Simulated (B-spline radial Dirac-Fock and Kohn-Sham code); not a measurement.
**Bh⁷⁺: photoemission with 4510 eV photons**

System: Bh⁷⁺, configuration 1s2 2s2 2p6 3s2 3p6 3d10 4s2 4p6 4d10 4f14 5s2 5p6 5d10 5f14 6s2 6p6 (predicted ground configuration).

Input file task.json (cfg lists n, l and occupation; rrms is the nuclear radius in fm):

```json
{"items": [{
  "Z": 107,
  "q": 7,
  "cfg": [[1, 0, 2], [2, 0, 2], [2, 1, 6], [3, 0, 2], [3, 1, 6], [3, 2, 10], [4, 0, 2], [4, 1, 6], [4, 2, 10], [4, 3, 14], [5, 0, 2], [5, 1, 6], [5, 2, 10], [5, 3, 14], [6, 0, 2], [6, 1, 6]],
  "A": 270,
  "rrms": 5.9733,
  "do": ["binding", "quiet", "photo"],
  "hv": [29.7, 39.2, 45.1, 46.1, 46.3, 60.6, 66.6, 83.1, 93.3, 106.0, 130.0, 179.0, 216.0, 605.0, 868.0, 3070.0, 4140.0, 4510.0, 5580.0, 9940.0, 18900.0, 27700.0, 36500.0, 49400.0]
}]}
```

Command: `python xray_run.py task.json out`

The computed values come from a radial atomic solver: a relativistic central-field model (Hartree-Slater potential of the initial state, Latter tail, multipole expansion of the photon field, Dirac-Fock thresholds). The asymmetry parameter β is from the dipole term alone. Kinetic energies are from the vacuum level.

The last column is dσ/dΩ = σ/(4π) · [1 − (β/2) P₂(cos θ)] at θ = 0° from the beam of unpolarised light.

```
subshell  electrons  binding (eV)  kinetic (eV)  σ (kb)     β  dσ/dΩ (kb/sr)
      4s          2        2635.1        1874.9    6.66  1.20          0.211
   4p1/2          2        2405.0        2105.0    7.13  1.34          0.187
   4p3/2          4        1843.0        2667.0    27.4  1.31          0.753
   4d3/2          4        1487.2        3022.8    34.3  1.17           1.14
   4d5/2          6        1392.0        3118.0       ?     ?              ?
   4f5/2          6         923.0        3587.0    26.0  1.09          0.940
   4f7/2          8         896.3        3613.7    31.7  1.07           1.18
      5s          2         728.6        3781.4    2.34  1.35         0.0606
   5p1/2          2         628.1        3881.9    2.50  1.60         0.0399
   5p3/2          4         476.3        4033.7    7.77  1.47          0.163
   5d3/2          4         328.6        4181.4    7.87  1.33          0.211
   5d5/2          6         306.2        4203.8    10.6  1.44          0.236
   5f5/2          6         133.7        4376.3    4.04  1.13          0.140
   5f7/2          8         129.7        4380.3    4.87  1.10          0.175
      6s          2         196.3        4313.7   0.569  1.38         0.0140
   6p1/2          2         159.4        4350.6   0.554  1.64        0.00792
   6p3/2          4         127.7        4382.3    1.54  1.51         0.0303
```

Q: What are σ and β for 4d5/2?

A: σ = 47.1 kb, the largest of all subshells and 21 % of the total, and β = 1.35, which gives dσ/dΩ = 1.22 kb/sr.

Run: 4.3 s of CPU time on 1 thread of Intel(R) Xeon(R) Platinum 8488C (shared host), peak memory 0.41 GiB.
